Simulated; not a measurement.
The cation of C$_{3}$H$_{5}$F$_{3}$O (`OC(F)(CF)CF`) at the neutral geometry.

```yaml
crystal:
  periodic: [false, false, false]
  atoms:
    - {symbol: O, position_ang: [-0.173969, -1.580020, 0.297346]}
    - {symbol: C, position_ang: [-0.219033, -0.312077, -0.218884]}
    - {symbol: F, position_ang: [-0.787297, -0.344622, -1.483218]}
    - {symbol: C, position_ang: [-1.122095, 0.501084, 0.684208]}
    - {symbol: F, position_ang: [-1.126400, 1.816079, 0.281222]}
    - {symbol: C, position_ang: [1.165816, 0.294904, -0.368558]}
    - {symbol: F, position_ang: [1.987679, -0.644448, -0.962194]}
    - {symbol: H, position_ang: [0.540080, -2.055650, -0.144489]}
    - {symbol: H, position_ang: [-0.762119, 0.447513, 1.714093]}
    - {symbol: H, position_ang: [-2.136338, 0.101159, 0.620497]}
    - {symbol: H, position_ang: [1.130761, 1.182999, -0.998929]}
    - {symbol: H, position_ang: [1.579916, 0.537981, 0.613005]}
basis:
  gaussian: {orbitals: def2-TZVPP}
total_charge: 1
magnetization: {spin_polarized: true, initial_magnetization: 1}
hamiltonian: {xc: r2scan, dispersion: d4}
```

```sh
$ dft run in.yaml --threads 2 --pin off --events-out ev --progress --plain --max-ram 32768MiB --backend cuda --devices 0, --max-vram 18GiB
```

It prints (some lines left out):

```
Functional definition: r2SCAN
1454 factors; their error is unknown
mean field evaluation 1: about -13367.1846 eV, gradient 5.6e1 eV
mean field evaluation 2: about -13348.4367 eV, gradient 8.8e1 eV
mean field evaluation 4: about -13376.6417 eV, gradient 2.0e1 eV
mean field evaluation 8: about -13378.5705 eV, gradient 1.7e0 eV
mean field evaluation 16: about -13378.5490 eV, gradient 1.4e-1 eV
mean field evaluation 32: about -13378.5491 eV, gradient 1.5e-4 eV
mean field -13378.54905253 eV, -491.6526093741 hartree, gradient 1.2e-5 eV, S^2 0.752178; 8 other end points of the search recorded, 0 dependent functions left out
reference -13378.54906298 eV, -491.6526097581 hartree; 29, 28 occupied and 258, 259 virtual orbitals, 1454 factors
Total energy: -13378.59822469 eV, -491.6544164177 hartree
```

It took 15 s on 2 threads of an AMD EPYC 7R13 on a shared host and a share of an NVIDIA H100 80 GB, with 0.95 GiB of host memory at the peak.
